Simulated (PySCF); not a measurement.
Several compounds and their computed core spectra got separated.

Method: delta-SCF UKS SCAN, pcX-2 on the ionised atom, pcseg-1 elsewhere, spin-free X2C in PySCF. Geometries: PBE0-D3(BJ)/def2-SVP; isolated species, one conformer each.

Line lists (1s up to Mg, 2p3/2 beyond, nothing for Ge; areas count atoms within a level, one atom standing for each set equivalent by bonding):
1. C 1s: 289.77 (area 1), 290.23 (area 2), 290.26 (area 1), 292.16 (area 2) eV; O 1s: 537.77 eV; Si 2p3/2: 106.93 eV
2. B 1s: 187.61 eV; C 1s: 284.47 (area 1), 284.63 (area 1) eV
3. C 1s: 291.55 eV; N 1s: 404.24 eV; P 2p3/2: 136.01 eV

Structures:
A. `C=C[BH3-]`
B. `CO[SiH](OC)C1CCC1`
C. `[NH]([GeH2][PH2])C`

Problem. Match each list to its structure.

Solution. 
- 1 = B: no other candidate has this set of levels. C 1s: 289.77 sp3 carbon bound to silicon, 290.23 four-membered-ring carbon (×2), 290.26 four-membered-ring carbon, 292.16 methoxy carbon (×2); O 1s: 537.77 silyl ether oxygen (×2); Si 2p3/2: 106.93 oxygen-bound silicon.
- 2 = A: no other candidate has this set of levels. B 1s: 187.61 four-coordinate boron; C 1s: 284.47 alkene CH carbon, 284.63 terminal =CH2 carbon.
- 3 = C: no other candidate has this set of levels. C 1s: 291.55 N-methyl carbon; N 1s: 404.24 nitrogen bonded to C, Ge and H; P 2p3/2: 136.01 three-coordinate phosphorus.

2p3/2 and 2p1/2 are the ΔSCF energy of one spin-free 2p hole plus the eigenvalues of a spin–orbit and ligand-field matrix of the shell. 1 of these hole states is spin-contaminated (⟨S²⟩ 0.88, against 0.75; counted from 0.85) and less certain.

Run times: 3 timed runs behind this (inputs of 9 to 23 atoms) needed 10 s to 2.2 min of wall time each, on one thread of Arm Neoverse V1 (where recorded). Some hosts were shared, so the times are rough.
